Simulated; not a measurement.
Saddle point of C$_{5}$H$_{12}$OZn, closed shell (C₂H₆Zn ([CH3][Zn][CH3]) + C₃H₆O (CC(C)=O) → C₅H₁₂OZn ([CH3][Zn][O][C]([CH3])([CH3])[CH3]); bonds formed: Zn1–O4, C2–C5; bonds broken: Zn1–C2), PBE0-D4/def2-TZVP structure:

```
19
angstrom
Zn -0.9268 0.2935 -1.0330
C -0.3014 -1.3354 0.2318
C -2.2859 0.3414 -2.4255
O 0.3495 1.5060 -0.2093
C 0.7757 0.5584 0.5639
C 0.4214 0.6815 2.0219
C 2.1510 0.0250 0.2612
H -1.3128 -1.4921 0.6283
H -0.1568 -1.9895 -0.6384
H 0.3885 -1.6853 0.9934
H -1.8546 0.6973 -3.3638
H -3.0916 1.0241 -2.1459
H -2.7138 -0.6489 -2.5928
H 0.7016 -0.1929 2.6082
H -0.6411 0.8875 2.1481
H 0.9742 1.5486 2.4015
H 2.4226 -0.8366 0.8702
H 2.2485 -0.2228 -0.7955
H 2.8519 0.8401 0.4757
```

Energies are electronic, without zero-point energy. Barriers and step energies count from the start structure reached by relaxing down the imaginary mode; all methods use the PBE0-D4 structures, on which another method's saddle can fall below an end. Basis: def2-TZVPP, with def2-QZVPP for the basis limit; cores frozen in the correlated methods. The 3s and 3p shells of Cu and Zn are frozen; filled d shells are correlated. B3LYP uses VWN-RPA correlation. Extrapolation: Hartree–Fock as exp(−7.88 √X), correlation as X^−2.97.

| method | barrier (kJ/mol) | step energy (kJ/mol) |
| --- | --- | --- |
| SPW92 | 78.3 | -93.0 |
| PBE-D4 | ? | -61.6 |
| BLYP-D4 | 119.9 | -51.0 |
| r2SCAN-D4 | 99.1 | -67.7 |
| B97M-V | ? | -67.7 |
| PBE0-D4 | 107.8 | -71.8 |
| B3LYP-D4 | 121.7 | -59.4 |
| r2SCAN0-D4 | ? | -74.7 |
| BHLYP-D4 | 124.8 | -69.1 |
| CAM-B3LYP-D4 | 125.3 | -68.8 |
| wB97X-V | 118.8 | -73.8 |
| wB97M-V | 116.7 | -67.1 |
| B2PLYP | 122.2 | -64.6 |
| PBE-QIDH | 106.8 | -82.9 |
| RPA on PBE | 107.8 | -74.5 |
| HF | 152.1 | -52.5 |
| MP2 | 110.1 | -84.3 |
| CCSD | 119.5 | -75.3 |
| CCSD(T) | 109.8 | -75.3 |

Q: Fill in the withheld barriers. (Judge from chemistry; the value comes from the calculation.)

A: The calculation gives: r2SCAN0-D4 103.0; PBE-D4 105.4; B97M-V 112.7 kJ/mol. Each is the energy of the saddle less that of the start structure, by the same method.

For comparison, the barrier by CCSD(T) at an estimated basis limit (MP2 extrapolated from triple and quadruple zeta, plus CCSD(T) − MP2 in triple zeta) is 105.9 kJ/mol.

T1 diagnostic: at most 0.015.

Labels in which every atom is bracketed show which atoms are joined, not bond orders.

For scale, one of the runs: CCSD(T)/def2-TZVPP, 418 basis functions, launched by `dft run in.yaml --threads 5 --pin off --events-out ev --progress --plain --max-ram 66560MiB --backend cuda --devices 0, --max-vram 37GiB`. Time: 41 s of wall clock on 5 CPU threads of an AMD EPYC 7R13 and a share of one NVIDIA H100; the host was shared. Peak host memory: 0.97 GiB.
